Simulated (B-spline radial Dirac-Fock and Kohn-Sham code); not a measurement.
## The L2-M23M23 Auger spectrum of Ac⁷⁺

System: actinium as Ac⁷⁺ in the configuration 1s2 2s2 2p6 3s2 3p6 3d10 4s2 4p6 4d10 4f14 5s2 5p6 5d10 6s2 6p2.

Calculated with an atomic code on a B-spline grid, using multi-electron Dirac-Fock with separately optimised hole states, Breit and Lamb-shift corrections added in first order. The two-hole levels come from diagonalising the Coulomb interaction among the jj configurations; intensities are independent-particle Coulomb rates. Kinetic energies are from the vacuum level. No correlation. Open outer shells are spectators and are not coupled to the holes.

```
kinetic energy (eV)  J  leading jj holes (weight)  leading LS term (weight)
             9560.8  0                M2M2 (1.00)                ³P0 (0.65)
            10312.0  2                M2M3 (1.00)                ¹D2 (0.68)
            10324.0  1                M2M3 (1.00)                ³P1 (1.00)
            11039.8  0                M3M3 (1.00)                ¹S0 (0.65)
            11063.5  2                M3M3 (1.00)                ³P2 (0.68)
```

The intensity is shared as follows: 10312.0 eV 48.7 %, 9560.8 eV 27.6 %, 10324.0 eV 22.5 %, 11039.8 eV 0.7 %, 11063.5 eV 0.4 %.

The strongest line, by its leading LS label ¹D2, lies at 10312.0 eV. The mean weight of the leading component is 1.00 in jj and 0.73 in LS coupling, so jj labels describe these levels better.

Run: 86 s of CPU time on 1 thread of Neoverse-N1 (shared host), peak memory 0.61 GiB.
